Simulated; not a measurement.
Coupled-cluster diagnostics for [closo-1-CB4 (H on C)]- (CH5B4⁻).

Geometry of the singlet (PBE-D4/def2-SVPD):

```xyz
10

B     0.6870    0.2889   -0.7454
B    -1.0282    0.1951   -0.1271
C     0.1210    1.0544    0.4958
B    -0.1336   -1.1629   -0.5468
B     0.3459   -0.4420    0.8923
H     1.4862    0.6856   -1.5745
H    -2.2056    0.4837   -0.2437
H     0.2340    2.0390    0.9588
H    -0.2587   -2.2542   -1.0600
H     0.7520   -0.8876    1.9506
```

Correlated methods freeze 5 core orbitals.

Q: Estimate the CCSD(T) correlation energy, the shares of MP2 and (T), T1 and the reference's ⟨S²⟩ for: charge -1, singlet, own geometry in def2-TZVPPD; and the rough time on 4 threads of Arm Neoverse V1 on a shared host.

A: 
| state | basis | correlation (eV) | MP2 share (%) | (T) share (%) | T1 | ⟨S²⟩ (pure) | wall time |
| --- | --- | --- | --- | --- | --- | --- | --- |
| charge -1, singlet, own geometry | def2-TZVPPD | -18.679 | 90.9 | 5.3 | 0.014 | 0.00 (0.00) | 9.5 min |
Customary marks for T1 are 0.02 (closed shells), 0.045 (open shells) and about 0.05 (3d metals). T1 stays under 0.02 throughout.
